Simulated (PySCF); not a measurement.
**[Sm(C6H6)]2+ at several levels of theory**

Computed with PySCF 2.14.0 (density fitting, no spin-orbit coupling) at the geometry relaxed with PBE0:

```xyz
13
[Sm(C6H6)]2+ (singlet in the valence; each metal's 4f electrons, 6 of them, lie in its core potential, out of spins and levels)
Sm    0.0000    0.0000   -1.0375
C     1.4065    0.0000    1.5994
C     0.7032    1.2180    1.5994
C    -0.7032    1.2180    1.5994
C    -1.4065    0.0000    1.5994
C    -0.7032   -1.2180    1.5994
C     0.7032   -1.2180    1.5994
H     2.5008    0.0000    1.6470
H     1.2504    2.1657    1.6470
H    -1.2504    2.1657    1.6470
H    -2.5008    0.0000    1.6470
H    -1.2504   -2.1657    1.6470
H     1.2504   -2.1657    1.6470
```

```
 level                                                 basis    state  HOMO (eV)  gap (eV)  charge on Sm1 (e)  population of f-type functions on Sm1 (polarisation alone where 4f lies in the core)  dipole about the centre of mass (D)  largest force component (eV/Å)
  PBE0     Sm lcecp-0-SVP with ECP52, C def2-SVP, H def2-SVP  singlet          –         –               1.44                                                                                  0.01                                 2.00                            0.00
revPBE                                              the same  singlet          –         –               1.39                                                                                  0.01                                 1.79                            0.42
  PBE0  Sm lcecp-0-TZVP with ECP52, C def2-TZVP, H def2-TZVP  singlet          –         –               1.57                                                                                  0.01                                 1.71                            0.33
```

In the lcecp rows the 4f levels are missing from HOMO and gap, and the state counts the valence alone.

Charges are Mulliken's, which hang on the basis. The relaxation used the grid (50, 194), these runs (75, 302) or, all-electron (x2c bases, spin-free X2C Hamiltonian), (99, 590).

Question: What does wB97X with Sm lcecp-0-SVP with ECP52, C def2-SVP, H def2-SVP give here?

Answer: state singlet, charge on Sm1 (e) 1.47, population of f-type functions on Sm1 (polarisation alone where 4f lies in the core) 0.01, dipole about the centre of mass (D) 2.41, largest force component (eV/Å) 0.15. Time: 19 s on 4 threads of Intel(R) Xeon(R) Processor @ 2.70GHz, with other jobs on the host, from an already converged density.

An lcecp potential fixes the number of 4f electrons, so in runs with it no electron can move into or out of that shell.
